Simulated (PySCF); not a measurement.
Compound: C₄H₉NSe.
SMILES: `C=C(CN)[Se]C`

A PySCF run (density fitting, gas phase, GFN2-xTB geometry) gave HOMO -6.11 eV, LUMO 0.19 eV, dipole 2.15 D and E = -2613.291 Eh.

Problem. Which of these levels was it?
A. revPBE/6-31G*
B. LC-wPBE/STO-3G
C. PBE0/def2-SVPD
D. LDA/pcSseg-1
E. PBE0/pcSseg-1

Solution. E. It is PBE0/pcSseg-1. All candidates on this geometry:

```json
{"level and settings": "LDA/pcSseg-1, damping 0.3 at the start, DIIS from the seventh cycle", "kind": "LDA", "basis functions": "171", "SCF cycles": "19", "E (Eh)": "-2608.5201", "HOMO (eV)": "-5.15", "LUMO (eV)": "-0.97", "dipole (D)": "2.08"}
{"level and settings": "revPBE/6-31G*, damping 0.2 at the start, DIIS from the seventh cycle, start guess huckel", "kind": "GGA", "basis functions": "120", "SCF cycles": "25", "E (Eh)": "-2613.5428", "HOMO (eV)": "-4.76", "LUMO (eV)": "-0.29", "dipole (D)": "2.08"}
{"level and settings": "PBE0/def2-SVPD", "kind": "global hybrid", "basis functions": "213", "SCF cycles": "11", "E (Eh)": "-2613.1439", "HOMO (eV)": "-6.12", "LUMO (eV)": "-0.06", "dipole (D)": "2.11"}
{"level and settings": "PBE0/pcSseg-1", "kind": "global hybrid", "basis functions": "171", "SCF cycles": "12", "E (Eh)": "-2613.2910", "HOMO (eV)": "-6.11", "LUMO (eV)": "0.19", "dipole (D)": "2.15"}
{"level and settings": "LC-wPBE/STO-3G, level shift 0.2 Eh", "kind": "range-separated hybrid", "basis functions": "52", "SCF cycles": "11", "E (Eh)": "-2584.3427", "HOMO (eV)": "-6.67", "LUMO (eV)": "6.01", "dipole (D)": "2.24"}
```

The nearest other candidate, by the summed differences of HOMO and LUMO, is PBE0/def2-SVPD: its HOMO differs by -0.01 eV and its LUMO by -0.25 eV. Cycle counts include a coarse-grid stage where the run had one. All basis functions are spherical, in the Pople sets too.

Conformer computed: `[CH2:1]=[C:2]([CH2:3][NH2:4])[Se:5][CH3:6]`: C1–C2–C3–N4 -113°, C1–C2–Se5–C6 -3°, H–N4–C3–C2 -63°, H–N4–C3–C2 55°.

Wall-clock times with 15 atoms in the input: LC-wPBE/STO-3G NMR shielding, 11 s; PBE0/pcSseg-1 NMR shielding, 25 s; LDA/pcSseg-1 indirect spin-spin coupling, 26 s; TDDFT PBE0/def2-SVPD, 33 s; TDDFT revPBE/6-31G*, 38 s. They ran on one thread of Intel Xeon Platinum 8488C. The times give a sense of scale, and aren't a controlled comparison. The hosts were shared, so the times are rough.
